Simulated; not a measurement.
Cu(CNMe)F (C2H3CuFN). Total charge 0; singlet. Geometry PBE-D4/def2-SVP, basis def2-TZVP.

```
run  HOMO (eV)  LUMO (eV)
  A     -10.03       1.12
  B     -10.96       2.49
  C      -5.95      -1.92
  D      -8.74      -0.09
  E      -9.68       1.03
  F      -6.15      -2.34
```

LC-ωPBE has ω = 0.4 bohr⁻¹.

Problem. The runs used CAM-B3LYP, HF, LC-ωPBE, LDA (SPW92), r2SCAN, ωB97X-V. Estimate which is which.

Solution. A LC-ωPBE (range-separated); B HF (100 % exact exchange); C r2SCAN (0 % exact exchange); D CAM-B3LYP (range-separated); E ωB97X-V (range-separated); F LDA (SPW92) (0 % exact exchange). Exact exchange lowers occupied and raises empty levels; among semilocal functionals meta-GGAs tend to open the gap a little, and such runs are hard to tell apart. The gap grows from 3.81 eV (LDA (SPW92)) to 13.44 eV (HF).

Timing: 6 timed runs behind this (inputs of 8 atoms) took 0.95 to 6 s of wall time each (median 2.2 s), on 4 threads of Arm Neoverse V1. The hosts were shared, so the times are rough. The program was a development build.
